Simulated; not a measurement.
Calculated with an electronic-structure code (gas phase, PBE0-D4/def2-TZVP geometries, no zero-point term in ΔE). CBS: MP2 limit from def2 TZ/QZ plus the TZ coupled-cluster correction, frozen cores. For Ge outer-core shells are correlated without core-valence functions, which leaves a few kJ/mol of doubt a bond. Scalar relativity is left out up to krypton. Each species was taken in one conformer, which may not be the lowest.

Reaction (redistribution): `C[BH][GeH3]` + `[BH2][Al]([CH3])[CH2]C` → `C[BH][GeH2][CH3]` + `[BH2][Al]([CH3])[CH3]`

```csv
species,CCSD(T)/CBS(def2) energy (Eh)
`C[BH][GeH3]`,-2143.14307
`[BH2][Al]([CH3])[CH2]C`,-386.94916
`C[BH][GeH2][CH3]`,-2182.41408
`[BH2][Al]([CH3])[CH3]`,-347.69506
```

Work out ΔE.

ΔE = (-2182.41408) + (-347.69506) − (-2143.14307) − (-386.94916) = -0.01691 Eh = -10.6 kcal/mol.

Largest T1 diagnostic among the species: 0.012.

In def2-TZVPP, CCSD(T) changes the Hartree–Fock value by −1.1 kcal/mol (the triples alone add −0.1 kcal/mol) and MP2 changes it by −1.9 kcal/mol.

Wall times of runs on species here: CCSD(T)/def2-TZVPP single point (4 runs), 1.9 to 16 min each. They ran on 2 to 4 threads of Arm Neoverse V1 or Arm Neoverse V2 (where recorded). Some shared hosts; development build.
